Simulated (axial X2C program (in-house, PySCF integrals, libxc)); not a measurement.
**What spin–orbit coupling does to SgSi**

Computed with an axial X2C code built on PySCF integrals. Spin-free means the one-electron spin-free X2C Hamiltonian; two-component (2c) means X2C with spin–orbit coupling and atomic mean-field two-electron Coulomb and Gaunt terms, so the difference of the two also holds small scalar two-electron terms. Basis: Sg dyall-v2z [12s14p10d8f], Si dyall-v2z [7s7p1d] (cores contracted in-house); Gaussian nuclei, density fitting, unrestricted open shells. Masses: Sg 269 u (mass number), Si 27.977 u.

Spin-free state: M_S = 1, Λ = 2 (beyond evenly filled blocks: σα, δ+α); fragments Sg + Si.

| level | Re (Å) | ωe (cm⁻¹) | De (eV) | μ (D) |
| --- | --- | --- | --- | --- |
| PBE | 2.286 | 471.4 | 3.566 | -2.15 |
| r2SCAN0 | 2.261 | 456.5 | 2.664 | -2.54 |

Dipoles are positive if Si is the positive end.

Two-component determinant lowest at the distance of the search:

Ω = 1 (⟨Sz⟩ = -0.77, ⟨Lz⟩ = 1.77 at PBE); fragments Sg + Si.

```
  level  Re (Å)  ωe (cm⁻¹)  De (eV)  μ (D)
    PBE   2.302      445.2    3.569  -2.18
r2SCAN0   2.277      430.9      n/a  -2.58
```

Question: From the two tables, how do the constants change at the PBE level (2c against spin-free)?

Answer: At the PBE level Re goes up by 0.016 Å and ωe goes down by 26.2 cm⁻¹; De is not compared, since the atomic limits differ or miss part of their spin–orbit lowering.

Occupations by symmetry block were frozen at the best pattern of an incomplete PBE0 search. De is counted from the lowest determinant-based energies of the atoms at the same level, without counterpoise correction. De is not given where an atomic determinant may have missed its ground term or J level, or where the truncated virtual space spoils (T). Density functionals use the spin component along the axis (collinear). The 2c atoms are single determinants rather than J levels; their spin–orbit lowering is only partly caught, and De is too large by that part. This holds for PBE. Other states lie close and PBE0, whose exact exchange favours high spin, may order them wrongly; the determinant shown need not be the ground state. The nearest other spin-free determinant of the search, M_S = 2, Λ = 1, lies 0.07 eV up at the distance of the search. The functionals have no current-density term, which raises determinants with orbital currents, atoms included. With several unpaired electrons one determinant need not be a pure state. At some level and bond length an empty orbital lies below a filled one. The determinant is spin-polarised beyond a pure state at some levels (its spin-free form has ⟨S²⟩ too high), which makes Re and μ there less reliable.

Run times: 4 timed runs behind this (inputs of 2 atoms) took 4.7 to 35 s of wall time each, on one thread (processor not recorded).
